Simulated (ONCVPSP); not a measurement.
## PBE ONCV dataset for thulium (Tm), scalar-relativistic all-electron reference.

```
Element                 : thulium (Tm)
Generator               : ONCVPSP 4.0.1
Type                    : optimised norm-conserving Vanderbilt (ONCV)
Functional              : PBE
Relativity              : scalar-relativistic
Frozen core             : [Kr] 4d10 4f13
Valence charge          : 10
Reference configuration : 5s2 5p6 6s2
Partial waves           : 5s+6s: rc 2.25 bohr, ncon 5, nbas 8, qcut 6.3 1/bohr, 2 projectors; 5p: rc 1.55 bohr, ncon 3, nbas 7, qcut 4.7 1/bohr, 3 projectors, debl 1 Ha; d scattering state at 0.13 Ha: rc 1.90 bohr, ncon 4, nbas 8, qcut 5 1/bohr, 2 projectors, debl 3.4 Ha
Local potential         : polynomial inside 1.35 bohr (lpopt 2, dvloc0 1 Ha)
Core correction         : polynomial model core, fcfact 0.2
```

In the d channel the program set the typed energies aside and used 0.050, 3.450 Ha.

All-electron outer shells of the reference configuration (PBE, scalar-relativistic, ld1.x):

```csv
shell,level (eV),outermost node (bohr),outermost maximum (bohr)
5p,-26.90,0.63,1.26
6s,-3.87,1.49,3.33
4f,-3.09,–,0.50
```

(1) Estimate the cutoffs (Ha) at which the residual kinetic energy of the hardest occupied pseudo-wave falls to 1 and 0.1 mHa per electron.

(2) Does the potential have ghost states?

(3) Which valence shell sets the plane-wave cutoff?

Answers

(1) 25 Ha and 73 Ha.

(2) Ghosts flagged at negative energy: p at -1022.6 eV; no localised positive-energy state flagged. A true bound ghost makes a file unfit for plane-wave use.

(3) 5p: 25 Ha for 1 mHa per electron, against 14 Ha for 5s.

Tests left out (the all-electron energies of this program are off by 10 to 40 meV for near-neutral 4f atoms).

The ONCVPSP run behind this needed 5 s on one thread (processor not recorded).
